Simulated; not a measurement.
Gas-phase electronic energies from the program, PBE0-D4/def2-TZVP geometries. CCSD(T)/CBS is the MP2 limit (def2-TZVPP, def2-QZVPP) plus CCSD(T) − MP2 in def2-TZVPP, frozen cores. This one scheme is used for every species. DFT in def2-TZVPP. B3LYP here is the variant with VWN-RPA as its local correlation; programs differ in this. Each species was taken in one conformer, which may not be the lowest.

Consider the substitution at a C–B bond: `N[SiH2]CBS` + NH₃ → `NC[SiH2]N` + `BS`.

`N[SiH2]CBS`:

Z-matrix (Å, degrees):
```
Si
C 1 1.885
N 1 1.720 2 109.0
H 1 1.493 2 107.7 3 126.0
H 1 1.487 2 110.5 3 -116.7
B 2 1.542 1 108.9 3 -60.3
H 2 1.094 1 105.8 3 62.8
H 2 1.095 1 105.6 3 179.2
H 3 1.009 1 119.6 2 59.6
H 3 1.007 1 119.2 2 -158.3
S 6 1.788 2 124.4 1 88.7
H 6 1.196 2 122.3 1 -86.6
H 11 1.346 6 98.8 2 3.3
```

NH₃:

Z-matrix (Å, degrees):
```
N
H 1 1.013
H 1 1.013 2 107.1
H 1 1.013 2 107.1 3 -114.5
```

`NC[SiH2]N`:

Z-matrix (Å, degrees):
```
C
Si 1 1.879
N 1 1.465 2 108.4
H 1 1.101 2 111.2 3 -127.1
H 1 1.095 2 106.9 3 116.8
N 2 1.717 1 106.2 3 -58.5
H 2 1.500 1 107.4 3 65.2
H 2 1.489 1 112.0 3 -177.9
H 3 1.012 1 111.3 2 174.2
H 3 1.013 1 110.5 2 -67.3
H 6 1.007 2 121.3 1 -179.0
H 6 1.010 2 115.6 1 41.2
```

`BS`:

```xyz
5

B     0.510   -0.223   -0.162
S    -0.805    0.064    0.979
H     1.410   -0.892    0.240
H     0.486    0.229   -1.263
H    -1.601    0.822    0.206
```

CCSD(T)/CBS gives +117.7 kJ/mol.

Q: Another level gave +113.1 kJ/mol. Which?
A. SCS-MP2/def2-TZVPP
B. B3LYP/def2-TZVPP
C. HF/def2-TZVPP
D. PBE-D4/def2-TZVPP

A: A. SCS-MP2/def2-TZVPP 113.1, PBE-D4 117.2, B3LYP 104.4, HF/def2-TZVPP 97.1 kJ/mol.

Largest T1 diagnostic among the species: 0.015.

In def2-TZVPP, CCSD(T) changes the Hartree–Fock value by +17.7 kJ/mol (the triples alone add +2.8 kJ/mol) and MP2 changes it by +25.1 kJ/mol. The D4 term adds +8.7 kJ/mol with B3LYP and +5.1 kJ/mol with PBE0; it sums over pairs of atoms, weighted by their polarisabilities, and B3LYP, whose exchange is more repulsive, gets the larger term.

CCSD(T)/CBS has its own doubt, a few kJ/mol and more with outer-core shells, so smaller differences from it don't rank the levels.

Wall times of runs on species here (4 to 13 atoms): PBE0-D4/def2-TZVPP single point (4 runs), 0.46 to 1.9 s each on 2 to 4 threads; PBE-D4/def2-TZVPP single point (4 runs), 0.66 to 1.9 s each on 2 to 4 threads; PBE0-D4/def2-TZVP vibrational analysis (2 runs), 7.5 to 8 s each on 2 threads; PBE0-D4/def2-TZVP relaxation (4 runs), 2.4 to 63 s each on 2 to 4 threads; MP2/def2-QZVPP single point (2 runs), 13 to 16 s each on 4 threads; CCSD(T)/def2-TZVPP single point (4 runs), 1.5 to 81 s each on 2 to 4 threads. They ran on various AMD EPYC and Arm Neoverse processors. The hosts were shared with other jobs. The program was a development build.
